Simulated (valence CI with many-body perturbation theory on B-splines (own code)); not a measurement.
**Which ion has this spectrum?**

A relativistic CI+MBPT calculation for an atom or ion with 51 electrons gives these levels (cm⁻¹):

| J | Parity | E | g |
| --- | --- | --- | --- |
| 5/2 | odd | 0 | 0.78 |
| 7/2 | odd | 289223 | 0.99 |
| 5/2 | odd | 303187 | 0.91 |
| 3/2 | odd | 311918 | 0.83 |
| 1/2 | odd | 333248 | 0.02 |
| 15/2 | odd | 336658 | 0.98 |
| 9/2 | odd | 350558 | 1.00 |
| 11/2 | odd | 363506 | 0.99 |
| 13/2 | odd | 370151 | 0.98 |
| 7/2 | odd | 392512 | 1.03 |
| 9/2 | odd | 418580 | 1.04 |
| 5/2 | odd | 436333 | 1.19 |
| 11/2 | odd | 451304 | 1.06 |
| 3/2 | odd | 458600 | 1.44 |

The energies are calculated, and their last digits are not significant.

**Question.** Which is it?
A. Hs57+
B. Rg60+
C. Mt58+
D. Fl63+

**Answer.** B. Rg60+, ground level (4f5/2^5) J=5/2.

Time and hardware: the calculation behind this needed 5.1 min of wall time on one thread of Intel Xeon at 2.3 GHz. The host was shared with other jobs, which can slow a run.
